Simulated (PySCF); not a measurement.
C3H4BCl. Atoms are numbered in the order given.

```xyz
9

B      0.2485    -0.1533     0.1991
C     -1.0336    -0.9147    -0.1174
C     -2.0495    -1.5433    -0.3549
H     -2.9499    -2.0914    -0.5692
Cl     0.3853     1.4921    -0.4209
C      1.4197    -0.7966     1.0038
H      2.1728    -0.0729     1.3424
H      1.9197    -1.5251     0.3387
H      1.0455    -1.3812     1.8587
```
Charge 0, spin multiplicity 1.

Geometry: PBE0-D3(BJ)/def2-SVP. The structure was generated by enumeration, and PubChem lists no compound with its InChIKey, so it may never have been made.

These are M06-2X/def2-TZVP (PySCF) values and carry that method's errors.

Atomic charges (e):

```
atom  meta-Löwdin  Löwdin  Mulliken
----  -----------  ------  --------
B1           0.20   -0.87      0.15
C2          -0.12   -0.03     -0.16
C3          -0.14   -0.03     -0.13
H4           0.18    0.13      0.22
Cl5         -0.08    0.59     -0.11
C6          -0.45   -0.26     -0.45
H7           0.13    0.15      0.15
H8           0.15    0.17      0.16
H9           0.14    0.16      0.16
```

Question: Give the Mayer and Wiberg (Löwdin basis) orders of the bonds. (An estimate is asked for; the answer gives what the named calculation found.)

Answer: 
| bond | Mayer | Wiberg |
|---|---|---|
| B1–C2 | 1.10 | 1.25 |
| C2–C3 | 3.02 | 2.86 |
| C3–H4 | 0.88 | 0.91 |
| B1–Cl5 | 1.34 | 2.09 |
| B1–C6 | 1.05 | 1.36 |
| C6–H7 | 0.96 | 0.86 |
| C6–H8 | 0.92 | 0.83 |
| C6–H9 | 0.94 | 0.85 |
